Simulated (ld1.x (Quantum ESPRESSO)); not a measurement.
**Configuration tests for curium (RRKJ)**

| Property | Result |
| --- | --- |
| Element | curium |
| Generator | ld1.x (Quantum ESPRESSO) 7.5 |
| Type | norm-conserving RRKJ (Kleinman–Bylander form) |
| Functional | PBE |
| Relativity | non-relativistic |
| Frozen core | [Rn] |
| Valence charge | 10 |
| Reference configuration | 5f7 6d1 7s1 7p1 |
| Partial waves | 7p (bound): rc 4.20 bohr; 6d (bound): rc 2.20 bohr; 5f (bound): rc 1.50 bohr; 7s (bound): rc 4.00 bohr |
| Local potential | the s channel |
| Core correction | a·sin(br)/r model core inside 1.55 bohr |
| rho0 | 0.005 |

Energies are relative to the spin-unpolarised reference configuration 5f7 6d1 7s1 7p1; without spin polarisation the order of configurations can differ from experiment.

```tsv
valence configuration	charge	ΔE all-electron (eV)	error AE − PS (meV)
5f7 6d1 7s2 7p0	0	-2.168	-5.0
5f7 6d1 7s1 7p0	+1	3.643	-1.5
5f7 6d1 7s0 7p0	+2	14.305	-14
5f7 6d2 7s1 7p0	0	-1.966	-99
5f6 6d2 7s1 7p0	+1	16.887	-880
5f7 6d0 7s0 7p0	+3	34.005	-199
5f7 6d2 7s0 7p0	+1	3.011	-123
```

Levels in the configuration 5f7 6d2 7s0 7p0:

```csv
level,all-electron (eV),pseudo (eV)
5f,-18.233,-17.523
6d,-7.489,-7.306
```

These tests converged, but a pseudo level misses the all-electron one widely, so the file describes the atom poorly there or has found another state: 5f6 6d2 7s1 7p0: 5f by 2.2 eV.

The calculation behind this took 2.6 s of wall time on one thread (processor not recorded).
